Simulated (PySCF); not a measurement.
Species: C₈H₈SSi.
Structure used (PBE0-D3(BJ)/def2-SVP), in Å, numbered top down from 1:
```
atom  x, y, z in Å
S1     1.9773    2.8928   -0.2244
C2     1.5811    1.1691   -0.2263
C3     2.5692    0.1765   -0.1512
C4     2.2280   -1.1714   -0.1566
C5     0.8888   -1.5656   -0.2377
C6    -0.1034   -0.5961   -0.3132
C7     0.2343    0.7782   -0.3081
C8    -0.9128    1.7013   -0.3936
C9    -2.1494    1.1645   -0.4688
Si10  -1.9795   -0.6973   -0.4346
H11    3.3119    2.7337   -0.1136
H12    3.6214    0.4651   -0.0878
H13    3.0194   -1.9228   -0.0964
H14    0.6354   -2.6288   -0.2409
H15   -0.7341    2.7829   -0.3934
H16   -3.0419    1.7900   -0.5334
H17   -2.6215   -1.3557    0.7446
H18   -2.4638   -1.3873   -1.6697
```

Computed with PySCF at PBE0/pcSseg-1, non-relativistic, on one gas-phase PBE0-D3(BJ)/def2-SVP geometry that isn't relaxed in the solvent. The solvent is an IEF-PCM continuum (cavity from Bondi-type radii × 1.2). Specific hydrogen bonds and non-electrostatic terms are outside this model.

Gas phase at PBE0/pcSseg-1: HOMO -6.32 eV, LUMO -1.59 eV, dipole 1.22 D.

Task: What does the continuum do to the energy, the frontier levels and the dipole at PBE0/pcSseg-1 in acetonitrile and dimethylsulfoxide?

Result: 
```json
{"solvent": "acetonitrile", "ε": "35.69", "E(solvent) − E(gas) (kcal/mol)": "-5.20", "polarisation term (kcal/mol)": "-6.03", "distortion of the solute (kcal/mol)": "0.83", "HOMO (eV)": "-6.37", "LUMO (eV)": "-1.61", "dipole (D)": "1.78"}
{"solvent": "dimethylsulfoxide", "ε": "46.83", "E(solvent) − E(gas) (kcal/mol)": "-5.27", "polarisation term (kcal/mol)": "-6.12", "distortion of the solute (kcal/mol)": "0.85", "HOMO (eV)": "-6.37", "LUMO (eV)": "-1.62", "dipole (D)": "1.78"}
```

Polarisation term: ½ Σ q·V over the induced surface charges. Distortion: the rise of the solute's own energy as its density leaves the gas-phase optimum. From acetonitrile to dimethylsulfoxide the lowering changes by a factor 1.01, Onsager's factor (ε − 1)/(2ε + 1) by 1.01 and ε itself by 1.3.

Task: Which radius a makes the point-dipole formula ΔE = −[(ε − 1)/(2ε + 1)]·μ²/a³ give the value in dimethylsulfoxide, with the gas-phase dipole?

Result: μ = 0.481 au and |ΔE| = 0.00839 Eh give a = 1.25 Å; the farthest nucleus lies 3.89 Å from the centroid of the nuclei, so such a sphere wouldn't even hold the nuclei. The formula assumes a rigid point dipole at the centre of a sphere.

Task: Give the dipole vector in the frame of the coordinates (D, pointing from negative to positive charge), gas and dimethylsulfoxide.

Result: Gas (1.08, -0.57, 0.09), solvent (1.59, -0.80, 0.13). Its length changes by +46 % and its direction by 1°.

Task: Which Mulliken charges (PBE0/pcSseg-1) respond most in acetonitrile (means over atoms taken as equivalent)?

Result: 
```json
{"atoms": "H11", "environment": "S–H hydrogen", "gas (e)": "+0.144", "solvent (e)": "+0.192", "change": "+0.048"}
{"atoms": "S1", "environment": "thiol sulfur", "gas (e)": "+0.012", "solvent (e)": "-0.034", "change": "-0.046"}
{"atoms": "H12", "environment": "aromatic hydrogen", "gas (e)": "+0.091", "solvent (e)": "+0.116", "change": "+0.025"}
{"atoms": "C2", "environment": "substituted aromatic carbon", "gas (e)": "-0.263", "solvent (e)": "-0.288", "change": "-0.025"}
{"atoms": "H13", "environment": "aromatic hydrogen", "gas (e)": "+0.098", "solvent (e)": "+0.116", "change": "+0.018"}
{"atoms": "H14", "environment": "aromatic hydrogen", "gas (e)": "+0.087", "solvent (e)": "+0.105", "change": "+0.018"}
```

Task: Which Mayer bond orders change most in acetonitrile?

Result: 
| bond | length (Å) | gas | solvent | change |
| --- | --- | --- | --- | --- |
| C7–C2 | 1.405 | 1.317 | 1.304 | -0.013 |
| C6–C7 | 1.415 | 1.387 | 1.376 | -0.011 |
| S1–H11 | 1.349 | 0.922 | 0.911 | -0.011 |
| S1–C2 | 1.769 | 1.114 | 1.108 | -0.006 |
| C3–C4 | 1.390 | 1.470 | 1.464 | -0.006 |
| C4–C5 | 1.398 | 1.400 | 1.394 | -0.006 |
| C8–C9 | 1.350 | 1.831 | 1.825 | -0.006 |
| C2–C3 | 1.403 | 1.360 | 1.365 | +0.005 |

Task: How do the nuclear quadrupole coupling constants eQVzz/h respond in acetonitrile?

Result: 
```
  nucleus  Q (barn)  gas (MHz)  solvent (MHz)  η gas  η solvent
33S at S1  -0.06781      42.64          40.34   0.77       0.81
```

The run took 2.2 min wall, 1.9 min CPU on one thread of an Intel Xeon at 2.50 GHz, no GPU, shared host with 64 logical CPUs at a one-minute load of 64, and the process peaked at 1.1 GiB of memory. This is the whole shielding run at PBE0/pcSseg-1 in dimethylsulfoxide, SCF included.
